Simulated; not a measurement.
Reactions of C₃H₉FSi (`FCCC[SiH3]`).

Isolated molecules relaxed with PBE0-D4/def2-TZVP; ΔE leaves out vibrations. CCSD(T)/CBS is the MP2 limit (def2-TZVPP, def2-QZVPP) plus CCSD(T) − MP2 in def2-TZVPP, frozen cores. This one scheme is used for every species. For Br outer-core shells are correlated without core-valence functions, which leaves a few kJ/mol of doubt a bond. Scalar relativity is left out up to krypton. One conformer a species, not always the lowest.

(1) Order these by ΔE at CCSD(T)/CBS, lowest first. (An estimate is asked.)
A. `FCCC[SiH3]` + `BB` → `BBC[SiH3]` + `CCF`
B. `FCCC[SiH3]` + `C#CC(=O)S` → `C#CC(=O)[SiH3]` + `FCCCS`
C. `FCCC[SiH3]` + HBr → `[SiH3]CCBr` + `CF`
D. `FCCC[SiH3]` + `[SiH3]O[SiH2]S` → `[SiH3]O[SiH2][SiH3]` + `FCCCS`
E. `FCCC[SiH3]` + H₂O → `OCCCF` + SiH₄
F. `FCCC[SiH3]` + `CB(N)O` → `CB(N)O[SiH3]` + `CCCF`

Largest T1 diagnostic: 0.017, for `C#CC(=O)S`.

Answers

(1) F (-23.7 kcal/mol), A (-15.8 kcal/mol), C (+5.5 kcal/mol), B (+12.0 kcal/mol), E (+19.3 kcal/mol), D (+27.6 kcal/mol).

Wall-clock times of runs on species here: PBE0-D4/def2-TZVP vibrational analysis (16 runs), 0.8 s to 3.5 min each. They ran on 2 to 4 threads of various AMD EPYC, Arm Neoverse and Intel Xeon processors (where recorded). Some shared hosts; development build.
